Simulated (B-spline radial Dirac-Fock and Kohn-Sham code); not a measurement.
Core and valence levels of Db⁷⁵⁺

System: the Db⁷⁵⁺ ion, [Ar] 3d10 4s2 (predicted ground configuration); nuclear rms radius 5.9599 fm (A = 268).

The computed values come from a radial finite-basis atomic code: Dirac-Fock energy differences between relaxed states, corrected for Breit and QED terms. Electron correlation is not included. Energies are counted from the vacuum level.

All terms are in eV, carry their sign (relaxation lowers the binding energy) and add up to the binding energy; ⟨r⟩ is the mean radius of the orbital in the initial state.

```
subshell  −ε (Koopmans)  relaxation    Breit  self-energy  vacuum polarisation  binding energy  ⟨r⟩ (bohr)
      1s       167435.0      -67.56  -767.69      -600.94               186.17        166185.0       0.011
      2s        37418.7      -23.72  -104.55      -109.42                33.60         37214.6       0.045
   2p1/2        36437.4      -29.85  -173.07       -18.65                 6.56         36222.4       0.036
   2p3/2        28819.1      -21.73   -81.54       -10.43                -0.87         28704.6       0.048
      3s        13527.3       -4.14   -24.70       -26.70                 8.36         13480.2       0.117
   3p1/2        13086.4       -5.27   -39.90        -5.46                 1.85         13037.7       0.109
   3p3/2        11176.5       -3.45   -18.38        -3.31                -0.27         11151.1       0.129
   3d3/2        10541.5       -5.13   -17.49         1.17                -0.31         10519.7       0.110
   3d5/2        10185.5       -4.39   -12.11         0.34                -0.28         10169.1       0.116
      4s         6670.1       -0.41    -8.78        -9.31                 2.92          6654.5       0.233
```

For the deepest level, K (1s), the Breit terms make up -0.462 % of the binding energy, QED -0.250 % and orbital relaxation -0.041 %.

Going to the tabulated ground configuration of the next ion removes an electron from N1 (4s), computed at 6654.5 eV. NIST lists 6650 ± 100 eV as the ionisation energy of this species (theoretical), -4.48 eV from the computed value, within the stated uncertainty.
